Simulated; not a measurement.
The numbers below are computed, except where a source is named.
Hg, configuration [Xe] 4f14 5d10 6s1 5f1 (not the ground configuration). Code: a radial shooting solver on a logarithmic mesh with Libxc functionals. Model: scalar-relativistic Kohn-Sham, PBEsol, spin-polarised, spherical densities, finite nucleus; open shells are filled with parallel spins first (spin-orbit coupling, left out, can overturn this in heavy ions); Fermi nuclear charge, rms radius 5.4648 fm.

X-ray form factor f0, the Fourier transform of the density (f0(0) = 80):

| sin(theta)/lambda (1/angstrom) | f0 (electrons) |
|---|---|
| 0.05 | 78.034 |
| 0.1 | 75.615 |
| 0.15 | 72.101 |
| 0.2 | 68.121 |
| 0.25 | 64.079 |
| 0.3 | 60.205 |
| 0.4 | 53.300 |
| 0.5 | 47.559 |
| 0.6 | 42.774 |
| 0.8 | 35.116 |
| 1 | 29.067 |
| 1.25 | 23.260 |
| 1.5 | 19.251 |
| 2 | 14.878 |

Time and hardware: the calculation behind this took 0.59 s of wall time on one thread (processor not recorded).
